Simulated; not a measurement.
Family: M@E16 Frank-Kasper cages with 68 valence electrons. Isolated molecules, 0 K electronic values unless said otherwise. Each species was relaxed from one start; no search for lower structures was made at this level. Multiplicities of some members were assumed. In the def2 sets, heavy atoms carry core potentials.

The numbers are results of an electronic-structure code with r2SCAN-D4/def2-SVPD // PBE-D3(BJ)/def2-SVP, not measurements.

| species | mean distance from the central atom to its bonded neighbours (Å) | HOMO–LUMO gap (eV) |
|---|---|---|
| Zr@Si16 | 2.826 | 2.52 |
| Sc@Si16- (Sc@Si16-) | … | 2.53 |
| Ta@Si16+ (Ta@Si16+) | … | 2.69 |
| Sc@Ge16- (Sc@Ge16-) | 2.990 | 2.10 |

Question: Complete the blanks.

Answer: 
- Sc@Si16- (Sc@Si16-), mean distance from the central atom to its bonded neighbours (Å): 2.809
- Ta@Si16+ (Ta@Si16+), mean distance from the central atom to its bonded neighbours (Å): 2.808
